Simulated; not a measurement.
Relaxation of Cu(NH3)(vinyl) (C₂H₆CuN) with RKS PBE-D4/def2-SVP.

```sh
$ dft run in.yaml --threads 4 --pin off --events-out ev --progress --plain --max-ram 3916MiB
```

```yaml
crystal:
  periodic: [false, false, false]
  atoms:
    - {symbol: Cu, position_ang: [-0.085140, -0.315530, 0.459760]}
    - {symbol: N, position_ang: [-0.089800, -0.327060, 2.414210]}
    - {symbol: H, position_ang: [-0.381490, -1.243010, 2.751180]}
    - {symbol: H, position_ang: [-0.736950, 0.385400, 2.747580]}
    - {symbol: H, position_ang: [0.849710, -0.119600, 2.748490]}
    - {symbol: C, position_ang: [-0.074590, -0.275330, -1.472980]}
    - {symbol: C, position_ang: [0.199740, 0.731870, -2.299370]}
    - {symbol: H, position_ang: [-0.325300, -1.195080, -2.020950]}
    - {symbol: H, position_ang: [0.468320, 1.719540, -1.946730]}
    - {symbol: H, position_ang: [0.175490, 0.638800, -3.381180]}
basis:
  gaussian: {orbitals: def2-SVP}
hamiltonian: {xc: pbe, dispersion: d4}
scf: {omitted_lower_state_checks: [starts]}
output: {orbitals: {seedname: orbitals}}
relax: {f_tol: 0.02, max_steps: 100}
```

Run time 10 s (4 threads of Arm Neoverse V1 on a shared host).

Positions (Å) and forces (eV/Å) at steps 1, 2, 3, 4, 7 of 7:

```xyz
10
step=1 energy=-48281.7898 eV
Cu   -0.085   -0.316    0.460    0.027    0.112   -1.009
N    -0.090   -0.327    2.414   -0.005   -0.020   -0.773
H    -0.381   -1.243    2.751   -0.110   -0.344    0.333
H    -0.737    0.385    2.748   -0.248    0.263    0.325
H     0.850   -0.120    2.748    0.356    0.072    0.327
C    -0.075   -0.275   -1.473   -0.210   -0.769    1.341
C     0.200    0.732   -2.299    0.156    0.567   -0.060
H    -0.325   -1.195   -2.021   -0.142   -0.530    0.005
H     0.468    1.720   -1.947    0.215    0.787    0.280
H     0.175    0.639   -3.381   -0.039   -0.138   -0.770
10
step=2 energy=-48281.8693 eV
Cu   -0.083   -0.306    0.434    0.014    0.045   -0.570
N    -0.090   -0.326    2.397    0.002    0.008   -0.394
H    -0.381   -1.244    2.752   -0.027   -0.084    0.166
H    -0.738    0.386    2.753   -0.061    0.059    0.172
H     0.850   -0.119    2.754    0.084    0.014    0.172
C    -0.078   -0.289   -1.470   -0.042   -0.177    0.489
C     0.202    0.739   -2.296    0.032    0.141    0.075
H    -0.334   -1.230   -2.000   -0.042   -0.134    0.020
H     0.476    1.740   -1.930    0.047    0.177    0.080
H     0.175    0.647   -3.394   -0.008   -0.048   -0.211
10
step=3 energy=-48281.8884 eV
Cu   -0.080   -0.301    0.400   -0.005   -0.002    0.031
N    -0.088   -0.321    2.372    0.008    0.023   -0.058
H    -0.377   -1.236    2.749    0.003    0.010    0.025
H    -0.735    0.384    2.756    0.013   -0.017    0.029
H     0.847   -0.115    2.757   -0.020   -0.006    0.030
C    -0.080   -0.302   -1.467   -0.051   -0.005   -0.051
C     0.201    0.741   -2.283    0.036   -0.011   -0.017
H    -0.347   -1.248   -1.989    0.039    0.021   -0.010
H     0.473    1.744   -1.902    0.001   -0.031   -0.009
H     0.186    0.653   -3.390   -0.024    0.018    0.029
10
step=4 energy=-48281.8892 eV
Cu   -0.081   -0.302    0.400    0.000    0.004   -0.030
N    -0.087   -0.319    2.369    0.000   -0.001    0.046
H    -0.376   -1.233    2.750    0.003    0.011   -0.001
H    -0.734    0.383    2.761    0.004   -0.005    0.003
H     0.844   -0.115    2.762   -0.005   -0.002    0.002
C    -0.081   -0.303   -1.469   -0.020    0.001   -0.028
C     0.202    0.740   -2.284    0.016   -0.001   -0.004
H    -0.343   -1.248   -1.995    0.013    0.002   -0.003
H     0.475    1.742   -1.903   -0.001   -0.015    0.000
H     0.182    0.655   -3.391   -0.009    0.007    0.015
10
step=7 energy=-48281.8895 eV
Cu   -0.082   -0.305    0.397   -0.001    0.001   -0.007
N    -0.087   -0.317    2.370    0.001    0.001    0.005
H    -0.375   -1.230    2.753   -0.001   -0.003    0.000
H    -0.733    0.385    2.763   -0.002    0.003   -0.003
H     0.844   -0.113    2.765    0.003    0.001   -0.002
C    -0.083   -0.307   -1.474   -0.001   -0.005    0.009
C     0.203    0.739   -2.284   -0.005    0.005    0.010
H    -0.342   -1.250   -2.004    0.001   -0.004   -0.005
H     0.476    1.737   -1.896    0.004    0.003   -0.002
H     0.180    0.662   -3.390    0.002   -0.001   -0.006
```
